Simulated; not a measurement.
Program: an electronic-structure code.

The input (input.yaml):

```yaml
crystal:
  lattice:
    - [7.380323, 0.0, 0.0]
    - [0.0, 7.380323, 0.0]
    - [0.0, 0.0, 7.380323]
  atoms:
    - { symbol: C, position: [0.42677799, 0.34094115, 0.74230833] }
    - { symbol: O, position: [0.28526823, 0.37381238, 0.86784504] }
    - { symbol: H, position: [0.38868573, 0.41950645, 0.62265739] }
    - { symbol: H, position: [0.26459958, 0.27787552, 0.95396258] }
    - { symbol: H, position: [0.56377156, 0.39180429, 0.78154336] }
    - { symbol: H, position: [0.43447783, 0.19653853, 0.71254671] }
    - { symbol: C, position: [0.6997669, 0.85359581, 0.87288846] }
    - { symbol: O, position: [0.82081328, 0.70449, 0.87647087] }
    - { symbol: H, position: [0.6014735, 0.8149972, 0.97681411] }
    - { symbol: H, position: [0.92050863, 0.71936335, 0.7961316] }
    - { symbol: H, position: [0.76869609, 0.97798904, 0.91111293] }
    - { symbol: H, position: [0.62297654, 0.87844799, 0.74875007] }
    - { symbol: C, position: [0.9938281, 0.42846259, 0.49641081] }
    - { symbol: O, position: [1.0632739, 0.42282079, 0.3181019] }
    - { symbol: H, position: [0.99506397, 0.29402379, 0.55754101] }
    - { symbol: H, position: [1.08195096, 0.54794883, 0.27698605] }
    - { symbol: H, position: [1.07816826, 0.52152015, 0.58216932] }
    - { symbol: H, position: [0.85731231, 0.47901347, 0.50450097] }
    - { symbol: C, position: [0.61037608, 0.49108643, 0.20288667] }
    - { symbol: O, position: [0.46017301, 0.49195911, 0.32904682] }
    - { symbol: H, position: [0.70641958, 0.60072575, 0.23051907] }
    - { symbol: H, position: [0.36503613, 0.41292359, 0.28428777] }
    - { symbol: H, position: [0.68536308, 0.36082611, 0.21246306] }
    - { symbol: H, position: [0.57127966, 0.50959658, 0.06177789] }
    - { symbol: C, position: [0.2392234, 0.93927143, 0.34003838] }
    - { symbol: O, position: [0.2183036, 0.76188098, 0.25874645] }
    - { symbol: H, position: [0.12768934, 1.02884768, 0.30583495] }
    - { symbol: H, position: [0.33020831, 0.70118162, 0.28652303] }
    - { symbol: H, position: [0.24789774, 0.92836944, 0.48315052] }
    - { symbol: H, position: [0.36244973, 0.99709863, 0.2892952] }
    - { symbol: C, position: [0.21039538, 0.90423619, 0.87629721] }
    - { symbol: O, position: [0.26116247, 0.75222217, 0.77427805] }
    - { symbol: H, position: [0.14172016, 0.99748527, 0.77830654] }
    - { symbol: H, position: [0.26193432, 0.64391575, 0.8494233] }
    - { symbol: H, position: [0.11420109, 0.86586506, 0.98802508] }
    - { symbol: H, position: [0.32751571, 0.97309668, 0.93986363] }
basis:
  ecutwfc: 500.0
kpoints:
  mp_grid: { grid: [1, 1, 1] }
hamiltonian:
  xc: r2scan
  dispersion: d3bj
scf:
  occupations: { method: fermi_dirac, width: 0.02 }
  lower_state_search: "off"
  max_iter: 97
md:
  timestep: 10.0
  n_steps: 25
  ensemble: nvt_nose_hoover
  temperature: 250.0
  initial_velocities: maxwell_boltzmann
  seed: 970359
  nose_hoover: { tau: 50.0, chain_length: 3 }
```

Run as:

```bash
$ dft run input.yaml --threads 1 --pin off --max-ram 3072MiB --backend cpu --events-out ev --progress --plain --runs-dir out
```

**Question.** What happens when this is run, and what is wrong with the input?

**Answer.** The time step is many times too long. The program accepted the input, but its numbers aren't properties of this system. The calculation hadn't finished when its time ran out.

```
md step     0: t =     0.00 fs  T =   250.0 K  F+E_penalty+E_count = -5305.00137606 eV  E_kin = 1.131025 eV  conserved = -5303.87035107 eV  (9 SCF iters)
[... lines left out ...]
Error: SIGTERM received: cancelled by the caller after 19 completed SCF iterations
```

Cost: the r2SCAN-D3(BJ) dynamics run behind this (36 atoms in its input) was stopped at its time limit after 4 min of wall time on one thread of Arm Neoverse V2, with a peak memory of 1 GiB. The host was shared, so the time is rough. The program was a development build.
